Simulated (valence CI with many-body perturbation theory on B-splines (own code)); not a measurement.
**Which ion has this spectrum?**

A relativistic CI+MBPT calculation for an atom or ion with 50 electrons gives these levels (eV):

| J | Parity | E | g |
| --- | --- | --- | --- |
| 4 | even | 0.000 | 0.70 |
| 2 | even | 5.183 | 0.88 |
| 5 | even | 5.836 | 0.92 |
| 6 | even | 9.155 | 1.01 |
| 4 | even | 9.435 | 0.98 |
| 1 | even | 9.916 | 0.19 |
| 7 | even | 10.652 | 1.03 |
| 3 | even | 11.241 | 1.03 |
| 2 | even | 11.589 | 0.72 |
| 8 | even | 11.615 | 1.04 |
| 3 | even | 12.105 | 1.01 |
| 2 | even | 12.605 | 1.46 |
| 0 | even | 14.333 |  |
| 5 | even | 14.339 | 1.12 |

The energies are calculated, and their last digits are not significant.

Q: Which is it?
A. Bi33+
B. Fr37+
C. At35+
D. Ra38+

A: C. At35+, ground level (4f5/2^4) J=4.

Timing: the calculation behind this took 8.2 min (wall time) on one thread of AMD EPYC 7571. The host was shared with other jobs.
